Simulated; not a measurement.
Species: Hg. Configuration: [Hg] (the NIST ground configuration).

Calculated with a radial shooting solver on a logarithmic mesh with Libxc functionals: Dirac Kohn-Sham, BLYP, spin-unpolarised, spherical densities, finite nucleus; Fermi nuclear charge, rms radius 5.4648 fm.

Energy parts (eV):
part                       energy
total                  -534932.44
kinetic                 616703.11
electron-nucleus      -1349168.62
Hartree                 207728.89
exchange-correlation    -10195.81

Orbitals (lengths in bohr, moments of r in powers of bohr; <r^-3> diverges for s and p1/2):
orbital  occ.  eigenvalue (eV)  <r^-3>      <r^2>   <1/r>  small-component weight
1s1/2       2        -83003.77       -  0.0003810   97.50                9.25e-02
2s1/2       2        -14700.00       -   0.005741   24.02                2.13e-02
2p1/2       2        -14109.16       -   0.004053   23.98                2.14e-02
2p3/2       4        -12161.03   21440   0.005239   19.41                1.89e-02
3s1/2       2        -3487.706       -    0.03725   8.814                7.11e-03
3p1/2       2        -3220.405       -    0.03392   8.730                7.06e-03
3p3/2       4        -2788.924    5011    0.04031   7.537                6.36e-03
3d3/2       4        -2344.403   876.6    0.03086   7.436                6.24e-03
3d5/2       6        -2251.935   723.3    0.03259   7.166                6.05e-03
4s1/2       2        -766.4019       -     0.1800   3.734                2.42e-03
4p1/2       2        -651.6057       -     0.1833   3.626                2.33e-03
4p3/2       4        -547.3813    1214     0.2155   3.212                2.06e-03
4d3/2       4        -359.2974   191.2     0.2264   3.011                1.86e-03
4d5/2       6        -339.8675   154.1     0.2378   2.916                1.79e-03
4f5/2       6         -97.8111   32.70     0.2773   2.553                1.42e-03
4f7/2       8         -93.6177   31.03     0.2852   2.516                1.39e-03
5s1/2       2        -117.7378       -     0.9131   1.525                6.24e-04
5p1/2       2         -79.7989       -      1.067   1.399                5.38e-04
5p3/2       4         -61.4651   209.3      1.294   1.245                4.52e-04
5d3/2       4         -10.8452   18.81      2.550  0.9102                2.51e-04
5d5/2       6          -9.0091   14.41      2.826  0.8678                2.30e-04
6s1/2       2          -6.7949       -      8.468  0.4726                6.74e-05

The highest occupied level is 6s1/2 at -6.795 eV. The density falls to 0.001 e/bohr^3 at r = 4.33 bohr. For comparison, the ionisation energy in NIST's Atomic Spectra Database is 10.438 eV (measured). In exact Kohn-Sham theory the highest level is minus the ionisation energy, but local and semilocal functionals leave it too shallow, through self-interaction and a potential that decays too fast; potentials with the right tail come closer. The electron density at the nucleus is 2.325e+06 e/bohr^3. Summed over all electrons, <r^2> = 61.75 bohr^2, which gives a Langevin (diamagnetic) susceptibility term of -48.9 x 10^-6 cm^3/mol.

Cost: the calculation behind this took 0.18 s of wall time on one thread (processor not recorded).
